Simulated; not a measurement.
Bh+, 106 electrons, occupied as [Rn] 5f14 6d6 (not the ground configuration). Method: scalar-relativistic Kohn-Sham, PBE, spin-polarised, spherical densities, finite nucleus; open shells are filled with parallel spins first (spin-orbit coupling, left out, can overturn this in heavy ions); Fermi nuclear charge, rms radius 5.97 fm (estimated from 0.836 A^(1/3) + 0.57 fm); computed with a radial shooting solver on a logarithmic mesh with Libxc functionals.

Unscreened Slater integrals over Kohn-Sham orbitals (cm^-1). They are taken over the spin-up orbitals.

integral    value
F0(6d,6d)   93834
F2(6d,6d)   48965
F4(6d,6d)   32294
F0(6d,5f)  119410
F2(6d,5f)   33150
F4(6d,5f)   16160
G1(6d,5f)   12803
G3(6d,5f)   10702
G5(6d,5f)  8392.2
F0(6d,6p)  111250
F2(6d,6p)   51657
G1(6d,6p)   55996
G3(6d,6p)   34968
F0(5f,5f)  238450
F2(5f,5f)  120230
F4(5f,5f)   79517
F6(5f,5f)   58821
F0(5f,6p)  172250
F2(5f,6p)   70469
G2(5f,6p)   37765
G4(5f,6p)   29155
F0(6p,6p)  147380
F2(6p,6p)   80600

Derived for the open shells (J is the average intra-shell exchange parameter used in DFT+U). 6d: Racah B = F2/49 - 5 F4/441 = 633.2 cm^-1, C = 35 F4/441 = 2563 cm^-1, C/B = 4.05, F4/F2 = 0.660, J = (F2 + F4)/14 = 5804 cm^-1.

Time and hardware: the run behind this took 0.56 s (wall time) on one thread (processor not recorded).
